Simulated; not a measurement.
Reactions of C2H8FNSi (`C[SiH](F)CN`).

Program: an electronic-structure code. Geometries: PBE0-D4/def2-TZVP. ΔE: electronic, gas phase. CCSD(T)/CBS is the MP2 limit (def2-TZVPP, def2-QZVPP) plus CCSD(T) − MP2 in def2-TZVPP, frozen cores. This one scheme is used for every species. For Se, Ti outer-core shells are correlated without core-valence functions, which leaves a few kJ/mol of doubt a bond. Scalar relativity is left out up to krypton. Each species was taken in one conformer, which may not be the lowest.

Problem. Order these by ΔE at CCSD(T)/CBS, lowest first. (Estimate.)
A. `C[SiH](F)CN` + HCl → `C[SiH](F)Cl` + CH₃NH₂
B. `C[SiH](F)CN` → `NCF` + `C[SiH]`
C. `C[SiH](F)CN` + `[OH][Ti]([F])([Cl])[SeH]` → `C[O][Ti]([F])([Cl])[SeH]` + `NC[SiH2]F`
D. `C[SiH](F)CN` → `N[SiH2]CCF`
E. `C[SiH](F)CN` → `C[Si]F` + CH₃NH₂
F. `C[SiH](F)CN` → `CCN` + `F[SiH]`
G. `C[SiH](F)CN` + HCl → `C[SiH](Cl)CN` + H–F

Solution. A (-115.1 kJ/mol), G (+32.5 kJ/mol), C (+84.4 kJ/mol), D (+133.2 kJ/mol), E (+191.6 kJ/mol), F (+241.6 kJ/mol), B (+411.1 kJ/mol).

Largest T1 diagnostic: 0.023, for `[OH][Ti]([F])([Cl])[SeH]`.

Wall times of runs on species here: PBE0-D4/def2-TZVP vibrational analysis (10 runs), 1.2 s to 2.5 min each. They ran on 2 to 4 threads of various Arm Neoverse processors (where recorded). Some shared hosts; development build.
